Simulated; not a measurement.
Two isomers of CH3BClFO: A = `OB(Cl)CF`, B = `BOC(F)Cl`.

Gas-phase electronic energies from the program, PBE0-D4/def2-TZVP geometries. CBS: MP2 limit from def2 TZ/QZ plus the TZ coupled-cluster correction, frozen cores. Functionals use def2-TZVPP. B3LYP here is the variant with VWN-RPA as its local correlation; programs differ in this. Each species was taken in one conformer, which may not be the lowest.

Task: Which isomer does CCSD(T)/CBS put lower? Give the gap. (Estimate.)

Result: The calculation gave: A, by 189.8 kJ/mol.

Task: Give E(B) − E(A) in kJ/mol with HF/def2-TZVPP, CCSD(T)/def2-TZVPP, B3LYP-D4, r2SCAN-D4, B2PLYP, CCSD(T)/def2-SVP, BLYP-D4. (Best estimate.)

Result: the program gave: HF/def2-TZVPP 181.4, CCSD(T)/def2-TZVPP 186.7, B3LYP-D4 185.1, r2SCAN-D4 189.3, B2PLYP 186.7, CCSD(T)/def2-SVP 189.0, BLYP-D4 180.4. None reverses the order clearly.

Task: Does the order hold for the free energy at 298.15 K (harmonic terms from PBE0-D4)? (An estimate is asked.)

Result: Computed: Yes: G(B) − G(A) = +183.6 kJ/mol, for one conformer each.

Largest T1 diagnostic: 0.013.

Leaving LDA and LC-ωPBE aside and taking each functional with its dispersion term where it has one, the values, not all of them listed here, spread over 15.9 kJ/mol, from BLYP-D4 to B97M-V. In def2-TZVPP, CCSD(T) changes the Hartree–Fock value by +5.3 kJ/mol (the triples alone add −2.0 kJ/mol) and MP2 changes it by +11.3 kJ/mol.

Wall-clock times of runs on species here (8 atoms): BLYP-D4/def2-TZVPP single point (2 runs), 2.2 to 3.2 s each; CCSD(T)/def2-SVP single point (2 runs), 4.1 to 6 s each; B97M-V/def2-TZVPP single point (2 runs), 10 to 14 s each; PBE0-D4/def2-TZVP vibrational analysis (2 runs), 2 to 2.7 min each. They ran on 2 threads of Arm Neoverse V1 or Arm Neoverse V2. The hosts were shared, and the program was a development build.
